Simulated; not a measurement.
`O=C([SiH3])[SeH]` + `[CH3][Al]([OH])[AlH2]` → `[CH3][Al]([AlH2])[SiH3]` + `O=C(O)[SeH]`  (redistribution)

Program: an electronic-structure code. Geometries: PBE0-D4/def2-TZVP. ΔE: electronic, gas phase. CBS: MP2 limit from def2 TZ/QZ plus the TZ coupled-cluster correction, frozen cores. Functionals use def2-TZVPP. B3LYP here is the variant with VWN-RPA as its local correlation; programs differ in this. For Se outer-core shells are correlated without core-valence functions, which leaves a few kJ/mol of doubt a bond. Scalar relativity is left out up to krypton. Each species was taken in one conformer, which may not be the lowest.

`O=C([SiH3])[SeH]`:

Z-matrix (Å, degrees):
```
Si
C 1 1.926
H 1 1.482 2 107.0
H 1 1.483 2 110.7 3 120.9
H 1 1.482 2 106.9 3 -118.6
Se 2 1.957 1 119.3 3 -124.0
O 2 1.196 1 121.1 3 56.4
H 6 1.467 2 94.3 1 0.8
```

`[CH3][Al]([OH])[AlH2]`:

Cartesian coordinates in Å:
```
C -1.649 -0.390 0.844
Al -0.215 0.313 -0.276
O -0.706 1.497 -1.405
Al 2.282 -0.416 -0.155
H -2.610 0.068 0.597
H -1.748 -1.474 0.730
H -1.449 -0.206 1.906
H -0.112 1.925 -2.018
H 2.878 -1.594 -1.055
H 3.330 0.278 0.832
```

`[CH3][Al]([AlH2])[SiH3]`:

Cartesian coordinates in Å:
```
C 0.578 2.033 -0.052
Al 0.070 0.142 -0.202
Al 0.125 -1.226 -2.405
Si -0.650 -0.990 1.873
H 1.391 2.144 0.674
H 0.897 2.491 -0.990
H -0.264 2.614 0.342
H -1.138 -1.314 -3.379
H 1.408 -2.061 -2.857
H -0.820 -0.089 3.051
H 0.347 -2.033 2.265
H -1.945 -1.710 1.682
```

`O=C(O)[SeH]`:

Z-matrix (Å, degrees):
```
C
O 1 1.339
Se 1 1.921 2 108.4
O 1 1.192 2 125.1 3 180.0
H 2 0.969 1 106.8 3 -180.0
H 3 1.466 1 91.4 2 -180.0
```

| level | ΔE (eV) |
| --- | --- |
| ωB97X-V | 1.02 |
| PBE0 | 0.91 |
| B3LYP | 1.16 |
| CCSD(T)/def2-TZVPP | 1.14 |

Problem. What does CCSD(T)/CBS give? (Best estimate.)

Solution. The program gave: +1.22 eV. The listed levels differ from it by -0.20, -0.31, -0.06, -0.08 eV.

Largest T1 diagnostic among the species: 0.015.

In def2-TZVPP, CCSD(T) changes the Hartree–Fock value by +0.07 eV (the triples alone add +0.01 eV) and MP2 changes it by +0.18 eV. From PBE to PBE0 (25 % exact exchange), in def2-TZVPP and without D4, ΔE moves by −0.04 eV.

CCSD(T)/CBS has its own doubt, a few kJ/mol and more with outer-core shells, so smaller differences from it don't rank the levels.

Wall-clock times of runs on species here (6 to 12 atoms): PBE0-D4/def2-TZVPP single point (4 runs), 2.5 to 3.9 s each on 2 to 4 threads; wB97X-V/def2-TZVPP single point (4 runs), 6.5 to 12 s each on 2 to 4 threads; PBE0-D4/def2-TZVP relaxation (4 runs), 20 s to 3.6 min each on 2 to 4 threads; CCSD(T)/def2-TZVPP single point (4 runs), 49 to 96 s each on 2 to 4 threads; PBE0-D4/def2-TZVP vibrational analysis (2 runs), 93 s to 2.6 min each on 2 threads. They ran on Arm Neoverse V1 or Intel Xeon Platinum 8259CL. The hosts were shared with other jobs. The program was a development build.
